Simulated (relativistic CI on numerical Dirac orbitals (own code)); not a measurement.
## Po42+: q coefficients

Computed by Dirac-Coulomb-Breit CI, KLI orbitals optimised for each configuration, derivatives by finite differences, unscaled Slater integrals, QED left out (own radial code, finite nucleus).

CI space (outside the closed core [Ar] 3d10): 4s2 4p6 4d6, 4s2 4p6 4d5 4f, 4s2 4p4 4d8, 4s 4p6 4d7, 4p6 4d8, 4s2 4p6 4d5 5s, 4s2 4p6 4d4 5s2, 4s 4p6 4d6 5s. Levels of other configurations are missing.

With x = (α/α₀)² − 1 an excitation energy changes as ω = ω₀ + qx; K = 2q/ω₀ is the relative enhancement. Terms are leading LS components, so labels can repeat.

Lowest level 4s2 4p6 4d6 3F_4.

```
           Level  ω₀ (cm⁻¹)  q (cm⁻¹)      K
4s2 4p6 4d6 3P_2      26455      2882  0.218
4s2 4p6 4d6 3P_0      92637     18220  0.393
4s2 4p6 4d6 5D_3     250183    288800   2.31
4s2 4p6 4d6 5D_4     258362    279500   2.16
4s2 4p6 4d6 5D_1     266651    289900   2.17
4s2 4p6 4d6 3G_5     293286    279800   1.91
4s2 4p6 4d6 3H_6     297033    279100   1.88
4s2 4p6 4d6 3F_2     313006    284000   1.81
4s2 4p6 4d6 3D_3     320810    285400   1.78
4s2 4p6 4d6 3P_0     353072    278200   1.58
4s2 4p6 4d6 3P_1     370487    291000   1.57
4s2 4p6 4d6 3D_2     373255    298100    1.6
4s2 4p6 4d6 1G_4     374398    290200   1.55
```

At this charge energies of transitions that change n are usually good to better than 1 %, and those within a shell (Δn = 0) to a few per cent.
